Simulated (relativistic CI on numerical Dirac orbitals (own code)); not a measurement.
**Inner-shell lines of Lu⁵⁶⁺**

These numbers are calculated, not measured: Dirac-Coulomb-Breit CI, separate exchange-only KLI orbitals for each configuration, a model potential for QED, unscaled Slater integrals (own radial code, finite nucleus).

Configuration list (outside the closed core 1s2 2s2): 2p⁶3s²3p³, 2p⁵3s²3p³3d, 2p⁵3s²3p³4s, 2p⁵3s²3p³4d, 2p⁶3s3p⁴, 2p⁵3s3p⁴4s. Levels of other configurations are missing.

The table holds the strongest lines. The upper levels have an inner-shell vacancy. Auger decay, open to those above the ionisation limit, is not computed, and radiative decays to configurations outside the model are missing too. Absolute energies can be off by a few tenths of a per cent, so close lines can change order. LS names give the leading component, which can be well under half, for lower levels too. Brackets number the levels in order of energy.

```tsv
λ (Å)	Upper	Lower	A (s⁻¹)	gA (s⁻¹)
1.5238	2p⁵3s²3p³3d ⁴F7/2 [94]	2p⁶3s²3p³ ²D°5/2 [3]	2.92e+14	2.33e+15
1.52296	2p⁵3s²3p³3d ²D5/2 [35]	2p⁶3s²3p³ ²P°3/2 [1]	4.68e+14	2.81e+15
1.52244	2p⁵3s²3p³3d ⁴P5/2 [90]	2p⁶3s²3p³ ⁴S°3/2 [2]	6.47e+14	3.88e+15
1.52032	2p⁵3s²3p³3d ²D5/2 [139]	2p⁶3s²3p³ ²P°3/2 [8]	1.48e+15	8.87e+15
1.51971	2p⁵3s²3p³3d ²D5/2 [37]	2p⁶3s²3p³ ²P°3/2 [1]	1.43e+15	8.58e+15
1.51964	2p⁵3s²3p³3d ²F7/2 [105]	2p⁶3s²3p³ ²D°5/2 [3]	1.03e+15	8.25e+15
1.51927	2p⁵3s²3p³3d ²P3/2 [38]	2p⁶3s²3p³ ²P°3/2 [1]	2.00e+15	8.00e+15
1.519	2p⁵3s²3p³3d ²P1/2 [112]	2p⁶3s²3p³ ²P°1/2 [4]	2.15e+15	4.30e+15
1.5189	2p⁵3s²3p³3d ⁴P5/2 [103]	2p⁶3s²3p³ ⁴S°3/2 [2]	8.32e+14	4.99e+15
1.51881	2p⁵3s²3p³3d ²D3/2 [113]	2p⁶3s²3p³ ²P°1/2 [4]	1.96e+15	7.86e+15
1.51835	2p⁵3s²3p³3d ⁴P1/2 [39]	2p⁶3s²3p³ ²P°3/2 [1]	1.98e+15	3.97e+15
1.51832	2p⁵3s²3p³3d ²D5/2 [109]	2p⁶3s²3p³ ²D°5/2 [3]	5.19e+14	3.11e+15
1.51787	2p⁵3s²3p³3d ²D5/2 [110]	2p⁶3s²3p³ ²D°5/2 [3]	1.39e+15	8.36e+15
1.51763	2p⁵3s²3p³3d ⁴P3/2 [104]	2p⁶3s²3p³ ⁴S°3/2 [2]	1.63e+15	6.52e+15
1.5176	2p⁵3s²3p³3d ²P3/2 [141]	2p⁶3s²3p³ ²P°3/2 [8]	2.18e+15	8.70e+15
1.51747	2p⁵3s²3p³3d ²P3/2 [111]	2p⁶3s²3p³ ²D°5/2 [3]	1.93e+15	7.71e+15
1.51705	2p⁵3s²3p³3d ⁴P1/2 [107]	2p⁶3s²3p³ ⁴S°3/2 [2]	1.89e+15	3.78e+15
1.51586	2p⁵3s²3p³3d ²P1/2 [143]	2p⁶3s²3p³ ²P°3/2 [8]	1.66e+15	3.31e+15
1.51545	2p⁵3s²3p³3d ²D5/2 [144]	2p⁶3s²3p³ ²P°3/2 [8]	6.81e+14	4.09e+15
1.51509	2p⁵3s²3p³3d ²F7/2 [115]	2p⁶3s²3p³ ²D°5/2 [3]	5.69e+14	4.55e+15
1.34772	2p⁵3s²3p³3d ²F7/2 [169]	2p⁶3s²3p³ ²D°5/2 [3]	9.68e+14	7.74e+15
1.34759	2p⁵3s²3p³3d ⁴P3/2 [167]	2p⁶3s²3p³ ⁴S°3/2 [2]	1.04e+15	4.15e+15
1.3471	2p⁵3s²3p³3d ²D3/2 [149]	2p⁶3s²3p³ ²P°3/2 [1]	1.27e+15	5.08e+15
1.34681	2p⁵3s²3p³3d ²F5/2 [168]	2p⁶3s²3p³ ⁴S°3/2 [2]	5.95e+14	3.57e+15
1.34664	2p⁵3s²3p³3d ²D5/2 [150]	2p⁶3s²3p³ ²P°3/2 [1]	1.29e+15	7.75e+15
1.34653	2p⁵3s²3p³3d ⁴P1/2 [206]	2p⁶3s²3p³ ²P°3/2 [8]	1.26e+15	2.52e+15
1.34623	2p⁵3s²3p³3d ⁴P1/2 [151]	2p⁶3s²3p³ ²P°3/2 [1]	1.35e+15	2.69e+15
1.34547	2p⁵3s²3p³3d ²D5/2 [171]	2p⁶3s²3p³ ²D°5/2 [3]	4.93e+14	2.96e+15
1.34488	2p⁵3s²3p³3d ²D5/2 [207]	2p⁶3s²3p³ ²P°3/2 [8]	1.30e+15	7.82e+15
1.34477	2p⁵3s²3p³3d ²P3/2 [208]	2p⁶3s²3p³ ²P°3/2 [8]	1.26e+15	5.06e+15
1.34372	2p⁵3s²3p³3d ²D5/2 [171]	2p⁶3s²3p³ ⁴S°3/2 [2]	5.81e+14	3.49e+15
1.17959	2p⁵3s²3p³4d ²F7/2 [344]	2p⁶3s²3p³ ²D°5/2 [3]	3.17e+14	2.54e+15
1.17913	2p⁵3s²3p³4d ²D5/2 [345]	2p⁶3s²3p³ ²D°5/2 [3]	4.38e+14	2.63e+15
1.1758	2p⁵3s²3p³4d ²D5/2 [423]	2p⁶3s²3p³ ²P°3/2 [8]	3.90e+14	2.34e+15
1.17463	2p⁵3s²3p³4d ²F7/2 [370]	2p⁶3s²3p³ ²D°5/2 [3]	2.93e+14	2.34e+15
```

The calculation behind this took 0.9 s (wall time) on one thread (processor not recorded).
